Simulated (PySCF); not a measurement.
Molecule: `CCCC[N+](=O)[O-]`, C$_{4}$H$_{9}$NO$_{2}$.

Molfile (atoms numbered from 1):
```
C4H9NO2
     RDKit          3D

 16 15  0  0  0  0  0  0  0  0999 V2000
   -1.6932    0.5092    0.6492 C   0  0  0  0  0  0  0  0  0  0  0  0
   -0.8956   -0.7677    0.4308 C   0  0  0  0  0  0  0  0  0  0  0  0
    0.0451   -0.7343   -0.7705 C   0  0  0  0  0  0  0  0  0  0  0  0
    1.0568    0.3980   -0.7474 C   0  0  0  0  0  0  0  0  0  0  0  0
    1.8774    0.3353    0.5016 N   0  0  0  0  0  0  0  0  0  0  0  0
    1.8209    1.2768    1.2584 O   0  0  0  0  0  0  0  0  0  0  0  0
    2.5294   -0.6685    0.6724 O   0  0  0  0  0  0  0  0  0  0  0  0
   -2.2550    0.7944   -0.2555 H   0  0  0  0  0  0  0  0  0  0  0  0
   -1.0422    1.3528    0.9263 H   0  0  0  0  0  0  0  0  0  0  0  0
   -2.4205    0.3837    1.4650 H   0  0  0  0  0  0  0  0  0  0  0  0
   -0.3109   -0.9993    1.3384 H   0  0  0  0  0  0  0  0  0  0  0  0
   -1.5810   -1.6209    0.2993 H   0  0  0  0  0  0  0  0  0  0  0  0
    0.5930   -1.6864   -0.8428 H   0  0  0  0  0  0  0  0  0  0  0  0
   -0.5329   -0.6265   -1.7042 H   0  0  0  0  0  0  0  0  0  0  0  0
    0.5962    1.3921   -0.7575 H   0  0  0  0  0  0  0  0  0  0  0  0
    1.7703    0.3105   -1.5787 H   0  0  0  0  0  0  0  0  0  0  0  0
  1  2  1  0
  2  3  1  0
  3  4  1  0
  4  5  1  0
  5  6  2  0
  5  7  1  0
  1  8  1  0
  1  9  1  0
  1 10  1  0
  2 11  1  0
  2 12  1  0
  3 13  1  0
  3 14  1  0
  4 15  1  0
  4 16  1  0
M  CHG  2   5   1   7  -1
M  END
```

Geometry PBE0-D3(BJ)/def2-SVP throughout; GIAO in PySCF 2.14.0 with density-fitted response routines, gas phase, one conformer, non-relativistic; equivalent atoms averaged; functional PBE0.

(1) How do the shifts δ (against TMS, NH3, H2O at the same level) depend on the basis set? (a selection of nuclei; ppm; last column core-seconds on 1 thread of an Intel Xeon 6975P-C, shared host)

(2) Which nucleus among those listed moves most, in ppm?

(3) Taking the largest basis, 6-311+G(2d,p) (243 functions), as the yardstick, rank the others by their worst heavy-atom deviation.

## Answers

(1) 
```
    basis set  functions    C4    C3    C2    C1     N5  O6/O7  H15/H16  H8/H9/H10  H11/H12  core-s
       STO-3G         44  57.4  28.8  24.3  18.3  193.6  601.2     3.74       0.75     0.69     3.7
        6-31G         81  73.6  29.3  18.3  12.2  391.2  664.1     4.54       1.19     1.51     7.4
       6-31G*        116  69.5  28.1  18.1  11.7  371.1  597.0     4.09       1.06     1.49     9.6
6-311+G(2d,p)        243  73.3  30.6  19.7  11.4  407.1  644.4     4.31       0.97     1.37      34
```

(2) N5 (nitrogen bonded to C, 2 O): from 193.6 ppm with STO-3G to 407.1 ppm with 6-311+G(2d,p). The smallest spread is 0.44 ppm, at H8/H9/H10. Proton shifts span only some 12 ppm, so a few tenths of a ppm matter as much there as several ppm in carbon.

(3) 6-31G 19.7 ppm (81 functions), 6-31G* 47.4 ppm (116 functions), STO-3G 213.5 ppm (44 functions).

A small basis that lands close on one nucleus may do so by chance; judge by the trend and by all nuclei.
